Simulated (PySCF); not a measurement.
**Electron correlation in Ga⁻ (gallium, charge -1)**

[Ar] 3d10 4s2 4p2, high-spin 3P determinant. Calculation: PySCF 2.14, in aug-cc-pVQZ-PP with ECP10MDF (7s6p5d3f2g, 89 functions); a scalar-relativistic core potential. Frozen: 3s2 3p6 3d10; 4 electrons correlated.

| level | correlation energy (mhartree) |
| --- | --- |
| CCSD | -60.73 |
| (T) | -2.62 |
| CCSD(T) | -63.35 |

Diagnostics: T1 = 0.015, D1 = 0.0341, largest double amplitude 0.061.

Cost of the coupled-cluster step: of the order of 12 core-seconds, for 4 correlated electrons.
